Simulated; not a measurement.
All-electron atom: Ti III in [Ne] 3s2 3p5 3d3 (not the ground configuration).

Method: non-relativistic Kohn-Sham, LDA (Slater exchange, Perdew-Wang correlation), spin-polarised, spherical densities, point nucleus; open shells are filled with parallel spins first; computed with a radial shooting solver on a logarithmic mesh with Libxc functionals.

Energy parts (hartree):
part                       energy
total                  -845.34813
kinetic                 844.18278
electron-nucleus      -1991.73961
Hartree                 341.68637
exchange-correlation    -39.47767

Orbitals (lengths in bohr, moments of r in powers of bohr; <r^-3> diverges for s and p1/2; r(max) is where P^2 peaks):
| orbital | occ. | eigenvalue (hartree) | r(max) | <r^-3> | <r^4> |
|---|---|---|---|---|---|
| 1s up | 1 | -178.0337 | 0.04623 | - | 0.0001125 |
| 1s down | 1 | -178.0197 | 0.04622 | - | 0.0001125 |
| 2s up | 1 | -20.13666 | 0.2718 | - | 0.02866 |
| 2s down | 1 | -20.08388 | 0.2717 | - | 0.02841 |
| 2p up | 3 | -16.97253 | 0.2202 | 257.9 | 0.02255 |
| 2p down | 3 | -16.92512 | 0.2201 | 258.6 | 0.02231 |
| 3s up | 1 | -2.94989 | 0.8740 | - | 2.234 |
| 3s down | 1 | -2.79626 | 0.8750 | - | 2.304 |
| 3p up | 3 | -2.11045 | 0.8993 | 30.50 | 3.210 |
| 3p down | 2 | -1.96142 | 0.9016 | 29.92 | 3.396 |
| 3d up | 3 | -0.82177 | 0.9457 | 2.334 | 12.14 |
| 3d down | 0 | -0.69244 | 0.9645 | 2.171 | 16.72 |
| 4s up | 0 | -0.64701 | 2.524 | - | 123.3 |
| 4s down | 0 | -0.59527 | 2.615 | - | 148.3 |
| 4p up | 0 | -0.47404 | 2.913 | 3.619 | 233.3 |
| 4p down | 0 | -0.43596 | 3.064 | 3.097 | 292.3 |

The highest occupied level is 3d up at -22.362 eV. Virial ratio -V/T = 2.00138. Summed over all electrons, <r^2> = 17.12 bohr^2, which gives a Langevin (diamagnetic) susceptibility term of -13.6 x 10^-6 cm^3/mol. The electron density at the nucleus is 7099 e/bohr^3. Spin moment in Bohr magnetons: 4. The spin density at the nucleus is -0.5740 e/bohr^3 (1s -0.2758, 2s -0.7842, 3s 0.4860), a Fermi contact field of -30.1 T. The density falls to 0.001 e/bohr^3 at r = 3.19 bohr.

Run time: the run behind this took 5.4 s of wall time on one thread (processor not recorded).
